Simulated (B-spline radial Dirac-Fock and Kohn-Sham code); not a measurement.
# Radiative decay of the M4 hole in Bh⁵⁺

System: bohrium as Bh⁵⁺, configuration [Rn] 5f14 6d2 (predicted ground configuration).

Input file task.json (cfg lists n, l and occupation; rrms is the nuclear radius in fm):

```json
{"items": [{
  "Z": 107,
  "q": 5,
  "cfg": [[1, 0, 2], [2, 0, 2], [2, 1, 6], [3, 0, 2], [3, 1, 6], [3, 2, 10], [4, 0, 2], [4, 1, 6], [4, 2, 10], [4, 3, 14], [5, 0, 2], [5, 1, 6], [5, 2, 10], [5, 3, 14], [6, 0, 2], [6, 1, 6], [6, 2, 2]],
  "A": 270,
  "rrms": 5.9733,
  "do": ["binding", "quiet", "decay"],
  "holes": ["K", "L1", "L2", "L3", "M1", "M2", "M3", "M4", "M5", "N1", "N2", "N3", "N4", "N5", "N6", "N7"]
}]}
```

Run with: `python xray_run.py task.json out`

Calculated with a B-spline atomic structure program, using one-electron (LDA, Dirac) transition rates at Dirac-Fock energies.

```
 line  multipole  energy (eV)  width (meV)  share (%)
  Mζ2         E1       3486.0         19.8       4.00
M4-N3         E1       4048.1         1.36      0.274
   Mβ         E1       4968.0          408       82.2
M4-O2         E1       5262.6         5.07       1.02
M4-O3         E1       5414.4        0.355     0.0715
M4-P2         E1       5729.1         1.01      0.204
M4-O6         E1       5756.6         60.5       12.2
```

The listed lines hold 99.9 % of the radiative rate. The radiative width is 0.496 eV in the length form and 0.500 eV in the velocity form; the two differ because the transition energies are not eigenvalue differences of the potential that gave the orbitals.
